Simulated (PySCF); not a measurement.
Job file and geometry (Å, from PBE0-D3(BJ)/def2-SVP) of an NMR shielding run on `InChI=1S/CH7FGeSi/c2-4-1-3/h1,4H2,3H3`, GIAO PBE0/pcSseg-1 NMR shielding, non-relativistic, gas phase in PySCF; density fitting, a coarse starting grid and PySCF grid level 2 are the driver's defaults:

```
{"job": {"kind": "nmr", "xc": "PBE0", "basis": "pcSseg-1"}, "charge": 0, "multiplicity": 1}
F      3.001234     0.757114    -0.556015
Si     1.723591    -0.136215    -0.079091
C      0.190069     0.913595    -0.081655
Ge    -1.447518    -0.032006     0.446433
H      2.019970    -0.643863     1.290835
H      1.591641    -1.271042    -1.036584
H      0.030851     1.324426    -1.092546
H      0.326172     1.767331     0.602774
H     -1.314308    -0.551309     1.890096
H     -1.688271    -1.228590    -0.492988
H     -2.646858     0.928295     0.361608
```

Task: What does the program print?

Result: 
```
coarse grid: 41616 points
cycle   1  E = -2507.8392948599  dE = -6.586e-01  |g| = 1.007e+00  |ddm| = 2.961e+00
cycle   2  E = -2507.7607263523  dE =  7.857e-02  |g| = 1.190e+00  |ddm| = 1.201e+00
cycle   3  E = -2507.9305329924  dE = -1.698e-01  |g| = 1.549e-01  |ddm| = 8.062e-01
cycle   4  E = -2507.9336936905  dE = -3.161e-03  |g| = 5.440e-02  |ddm| = 1.133e-01
cycle   5  E = -2507.9340125652  dE = -3.189e-04  |g| = 7.029e-03  |ddm| = 3.359e-02
cycle   6  E = -2507.9340242145  dE = -1.165e-05  |g| = 2.283e-03  |ddm| = 8.814e-03
cycle   7  E = -2507.9340253725  dE = -1.158e-06  |g| = 5.999e-04  |ddm| = 2.211e-03
final grid: 85384 points
cycle   8  E = -2507.9340363294  dE = -9.904e-09  |g| = 6.802e-04  |ddm| = 1.305e-03
cycle   9  E = -2507.9340362743  dE =  5.504e-08  |g| = 8.527e-04  |ddm| = 1.184e-03
cycle  10  E = -2507.9340364248  dE = -1.505e-07  |g| = 5.761e-05  |ddm| = 6.617e-04
cycle  11  E = -2507.9340364255  dE = -7.462e-10  |g| = 1.659e-05  |ddm| = 6.453e-05
converged SCF energy = -2507.9340364255

GIAO shielding tensors (ppm)
atom      isotropic    diamagn.    paramagn.     s11        s22        s33       span
  0 F      379.567     466.597     -87.030    358.662    362.310    417.728     59.067
  1 Si     342.670     876.643    -533.972    275.313    343.174    409.524    134.210
  2 C      190.207     257.726     -67.519    178.547    191.864    200.209     21.662
  3 Ge    1571.139    2756.664   -1185.526   1523.451   1527.821   1662.145    138.694
  4 H       26.183      28.640      -2.457     22.115     25.820     30.614      8.498
  5 H       26.189      28.825      -2.636     22.102     25.883     30.583      8.481
  6 H       30.866      31.342      -0.476     25.104     28.749     38.743     13.639
  7 H       30.848      30.792       0.056     25.133     28.697     38.716     13.583
  8 H       27.473      28.889      -1.416     21.175     22.830     38.414     17.239
  9 H       27.474      28.999      -1.525     21.161     22.893     38.368     17.206
 10 H       27.259      28.228      -0.969     21.002     22.173     38.601     17.598
```

Task: Turn these shieldings into chemical shifts. Chemical shifts δ = σref − σ; $^{19}$F (σ = 177.25 ppm) against CFCl3; $^{29}$Si (σ = 351.99 ppm), $^{13}$C (σ = 184.41 ppm), $^{1}$H (σ = 31.27 ppm) against TMS; $^{73}$Ge (σ = 1330.28 ppm) against GeMe4, all at this level.

Result: Averaging equivalent atoms: F 0: -202.3; Si 1: 9.3; C 2: -5.8; Ge 3: -241; H 4/5: 5.08; H 8/9/10: 3.87; H 6/7: 0.41 ppm. Unscaled 19F shifts against computed CFCl3 carry errors that often reach 10 to 50 ppm.

Relativistic effects, spin–orbit coupling among them, are left out; they matter for Ge and for the light atoms bonded to it.

Size and cost of the density-fitted run: 134 basis functions, 11 s wall time on 1 thread of an Arm Neoverse V1, shared host.
